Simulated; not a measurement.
Gas-phase electronic energies from the program, PBE0-D4/def2-TZVP geometries. CBS: MP2 limit from def2 TZ/QZ plus the TZ coupled-cluster correction, frozen cores. Functionals use def2-TZVPP. B3LYP here is the variant with VWN-RPA as its local correlation; programs differ in this. def2 core potentials past Kr. For Sb outer-core shells are correlated without core-valence functions, which leaves a few kJ/mol of doubt a bond. One conformer a species, not always the lowest.

Reaction (formal exchange of groups at the Si–H bond): `[SiH3][SbH2]` + `NCSCO` → `OC[SiH2][SbH2]` + `NCS`

**Question.** Is it downhill or uphill in electronic energy at CCSD(T)/CBS, and by how much? (An estimate is asked.)

**Answer.** The calculation gave: Nearly level: ΔE = -2.1 kJ/mol.

**Question.** What do these levels give: B3LYP-D4, PBE, r2SCAN, HF/def2-TZVPP, CCSD(T)/def2-TZVPP, MP2/def2-QZVPP? (Best estimate.)

**Answer.** The calculation gave: B3LYP-D4 0.9, PBE 4.0, r2SCAN 4.5, HF/def2-TZVPP 5.7, CCSD(T)/def2-TZVPP -0.8, MP2/def2-QZVPP -1.1 kJ/mol.

Largest T1 diagnostic among the species: 0.014.

In def2-TZVPP, CCSD(T) changes the Hartree–Fock value by −6.6 kJ/mol (the triples alone add +0.8 kJ/mol) and MP2 changes it by −5.9 kJ/mol.

Wall times of runs on species here (7 to 12 atoms): PBE0-D4/def2-TZVPP single point (4 runs), 1.8 to 3.2 s each; CCSD(T)/def2-TZVPP single point (4 runs), 24 s to 3.8 min each. They ran on 2 to 4 threads of Arm Neoverse V1 or Arm Neoverse V2 (where recorded). Some hosts were shared, so the times are rough. The program was a development build.
